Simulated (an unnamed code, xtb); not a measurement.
One start relaxed at several levels (xtb for GFN2-xTB, else the unnamed code in def2-TZVP; the unnamed code runs restricted): C2H10Si2 (intended: SMILES CC[SiH2][SiH3]), force-field geometry of the drawing.

```xyz
14

C     -0.8747     0.7749    -1.4181
C     -0.0634     1.3040    -0.2425
Si     1.1341     0.0096     0.3940
Si     0.0134    -1.7126     1.2722
H     -1.5553     1.5714    -1.7857
H     -1.4887    -0.0961    -1.1059
H     -0.2014     0.4734    -2.2487
H      0.5152     2.1951    -0.5645
H     -0.7468     1.5995     0.5813
H      1.9827    -0.4635    -0.7097
H      1.9806     0.6086     1.4360
H     -0.8526    -1.2262     2.3564
H      0.9676    -2.6961     1.8052
H     -0.8108    -2.3422     0.2301
```
Charge 0, spin multiplicity 1.

Bonds are judged by distance (1.2 times the sum of covalent radii, 1.32 for bridging hydrogen, 1.5 where pieces are held stiffly; atoms across a flat four-ring of two O, N, S or halogen bridges, and doubly bridged s-block atoms, are not joined).

```
level     first stationary point  lowering from it (kcal/mol)  final structure  point group  C–C bonds (Å)  C–Si bonds (Å)  Si–Si bonds (Å)  lowest mode (cm⁻¹)  rough cost (core-s, shared machine)
--------  ----------------------  ---------------------------  ---------------  -----------  -------------  --------------  ---------------  ------------------  -----------------------------------
GFN2-xTB                 minimum                          0.0       same bonds           C1          1.524           1.908            2.311                  48                                    -
PBE                      minimum                          0.0       same bonds           C1          1.535           1.898            2.353                  62                                  400
PBE0                     minimum                          0.0       same bonds           C1     (withheld)      (withheld)       (withheld)                  63                                  800
```

Question: Estimate the withheld PBE0 entries.

Answer: 
- PBE0, C–C bonds (Å): 1.526
- PBE0, C–Si bonds (Å): 1.885
- PBE0, Si–Si bonds (Å): 2.345

PBE: Another start of this set ends 0.18 kcal/mol lower at this level (same bonds; that end against this one: another conformation, C–C–Si–Si torsions 180° against 62°; Cs).
